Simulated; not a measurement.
Values are calculated unless marked as measured or tabulated.
Species: the radium ion Ra69+. Configuration: [Ar] 3d1.

Code: a radial shooting solver on a logarithmic mesh with Libxc functionals. Model: non-relativistic Kohn-Sham, LB94 model potential, spin-polarised, spherical densities, point nucleus; open shells are filled with parallel spins first (spin-orbit coupling, left out, can overturn this in heavy ions); relativity is left out, which matters for an element this heavy.

Energy parts (eV):
part                   energy
kinetic             481906.14
electron-nucleus  -1006918.90
Hartree              48825.23
(The LB94 potential has no energy functional, so no total or exchange-correlation energy is given.)

Orbitals (lengths in bohr, moments of r in powers of bohr; <r^-3> diverges for s and p1/2; r(max) is where P^2 peaks):
| orbital | occ. | eigenvalue (eV) | <r^-3> | r(max) | <r> | <1/r> |
|---|---|---|---|---|---|---|
| 1s up | 1 | -97316.12 | - | 0.01141 | 0.01718 | 87.49 |
| 1s down | 1 | -97316.40 | - | 0.01141 | 0.01718 | 87.49 |
| 2s up | 1 | -21145.61 | - | 0.06154 | 0.07134 | 20.90 |
| 2s down | 1 | -21144.93 | - | 0.06154 | 0.07132 | 20.90 |
| 2p up | 3 | -20665.76 | 24940 | 0.04765 | 0.06018 | 20.90 |
| 2p down | 3 | -20666.02 | 24940 | 0.04765 | 0.06016 | 20.91 |
| 3s up | 1 | -8565.096 | - | 0.1610 | 0.1690 | 8.731 |
| 3s down | 1 | -8556.358 | - | 0.1611 | 0.1691 | 8.724 |
| 3p up | 3 | -8369.167 | 6459 | 0.1502 | 0.1592 | 8.705 |
| 3p down | 3 | -8359.716 | 6450 | 0.1502 | 0.1593 | 8.700 |
| 3d up | 1 | -8061.171 | 1193 | 0.1152 | 0.1363 | 8.632 |
| 3d down | 0 | -8052.285 | 1194 | 0.1152 | 0.1362 | 8.634 |
| 4s up | 0 | -4625.305 | - | 0.3149 | 0.3105 | 4.753 |
| 4s down | 0 | -4622.278 | - | 0.3151 | 0.3106 | 4.751 |
| 4p up | 0 | -4539.642 | 2552 | 0.3066 | 0.3024 | 4.731 |
| 4p down | 0 | -4536.597 | 2551 | 0.3068 | 0.3026 | 4.730 |

The highest occupied level is 3d up at -8061.2 eV. The electron density at the nucleus is 4.903e+05 e/bohr^3. The spin density at the nucleus is 1.80 e/bohr^3 (1s 1.15, 2s -11.83, 3s 12.48). The density falls to 0.001 e/bohr^3 at r = 0.51 bohr. Spin moment in Bohr magnetons: 1. Summed over all electrons, <r^2> = 0.3003 bohr^2, which gives a Langevin (diamagnetic) susceptibility term of -0.238 x 10^-6 cm^3/mol.

Run time: the run behind this needed 0.21 s on one thread (processor not recorded).
